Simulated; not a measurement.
Isolated molecules relaxed with PBE0-D4/def2-TZVP; ΔE leaves out vibrations. CCSD(T)/CBS adds triple-zeta CCSD(T) − MP2 to the extrapolated MP2 energy (def2 sets, frozen cores). DFT in def2-TZVPP. B3LYP here is the variant with VWN-RPA as its local correlation; programs differ in this. For Ga outer-core shells are correlated without core-valence functions, which leaves a few kJ/mol of doubt a bond. Scalar relativity is left out up to krypton. One conformer a species, not always the lowest.

Reaction (formal exchange of groups at a Ga–C bond): `N[CH2][GaH][OH]` + `O=COC=S` → `[OH][GaH][CH]=S` + `NCOC=O`

```tsv
level	ΔE (kJ/mol)	difference from CCSD(T)/CBS
PBE-D4	-12.6	17.1
r2SCAN-D4	-18.0	11.7
r2SCAN	-18.1	11.6
B3LYP	-22.2	7.5
HF/def2-TZVPP	-44.3	-14.6
SCS-MP2/def2-TZVPP	-31.0	-1.3
CCSD(T)/def2-TZVPP	-30.9	-1.2
MP2/def2-QZVPP	-26.5	3.2
SCS-MP2/def2-QZVPP	-30.4	-0.7
HF/CBS(def2)	-44.1	-14.4
CCSD(T)/CBS	-29.7	0
```

Largest T1 diagnostic among the species: 0.018.

In def2-TZVPP, CCSD(T) changes the Hartree–Fock value by +13.4 kJ/mol (the triples alone add +2.8 kJ/mol) and MP2 changes it by +17.1 kJ/mol. From PBE to PBE0 (25 % exact exchange), in def2-TZVPP and without D4, ΔE moves by −7.4 kJ/mol.

CCSD(T)/CBS has its own doubt, a few kJ/mol and more with outer-core shells, so smaller differences from it don't rank the levels.

Wall times of runs on species here (7 to 10 atoms): PBE-D4/def2-TZVPP single point (4 runs), 2 to 3.4 s each; r2SCAN-D4/def2-TZVPP single point (4 runs), 3.5 to 4.9 s each; PBE0-D4/def2-TZVP relaxation (4 runs), 21 to 59 s each; PBE0-D4/def2-TZVP vibrational analysis (3 runs), 87 to 99 s each. They ran on 2 to 4 threads of various AMD EPYC, Arm Neoverse and Intel Xeon processors. The hosts were shared, and the program was a development build.
